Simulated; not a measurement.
The numbers below are computed, except where a source is named.
Neutral lawrencium, 103 electrons, occupied as [Rn] 5f14 6d1 7s1 7p1 (not the ground configuration). Code: a radial shooting solver on a logarithmic mesh with Libxc functionals. Model: Dirac Kohn-Sham, PBE, spin-unpolarised, spherical densities, point nucleus; open shells fill j = l - 1/2 first.

Unscreened Slater integrals over Kohn-Sham orbitals (eV). Large and small components are both included. Empty in this configuration: 6d5/2.

F0(7p1/2,7p1/2): 5.3019
F0(7p1/2,6d3/2): 6.2149
G1(7p1/2,6d3/2): 2.5343
F0(7p1/2,7s1/2): 6.0034
G1(7p1/2,7s1/2): 3.6753
F0(7p1/2,5f7/2): 6.9431
G4(7p1/2,5f7/2): 0.18875
F0(7p1/2,6d5/2): 6.0191
G3(7p1/2,6d5/2): 1.7897
F0(6d3/2,6d3/2): 8.5371
F2(6d3/2,6d3/2): 4.1700
F0(6d3/2,7s1/2): 7.6544
G2(6d3/2,7s1/2): 3.1631
F0(6d3/2,5f7/2): 11.310
F2(6d3/2,5f7/2): 2.9902
G3(6d3/2,5f7/2): 1.1454
G5(6d3/2,5f7/2): 0.85405
F0(6d3/2,6d5/2): 8.0167
F2(6d3/2,6d5/2): 3.8618
G2(6d3/2,6d5/2): 3.8437
G4(6d3/2,6d5/2): 2.4467
F0(7s1/2,7s1/2): 7.1646
F0(7s1/2,5f7/2): 9.1853
G3(7s1/2,5f7/2): 0.42725
F0(7s1/2,6d5/2): 7.2973
G2(7s1/2,6d5/2): 3.2301
F0(5f7/2,5f7/2): 24.553
F2(5f7/2,5f7/2): 12.087
F4(5f7/2,5f7/2): 7.8813
F6(5f7/2,5f7/2): 5.7866
F0(5f7/2,6d5/2): 10.214
F2(5f7/2,6d5/2): 2.4148
F4(5f7/2,6d5/2): 1.1393
G1(5f7/2,6d5/2): 1.1447
G3(5f7/2,6d5/2): 0.84920
G5(5f7/2,6d5/2): 0.63608
F0(6d5/2,6d5/2): 7.5733
F2(6d5/2,6d5/2): 3.6421
F4(6d5/2,6d5/2): 2.3093

Timing: the run behind this needed 0.29 s of wall time on one thread (processor not recorded).
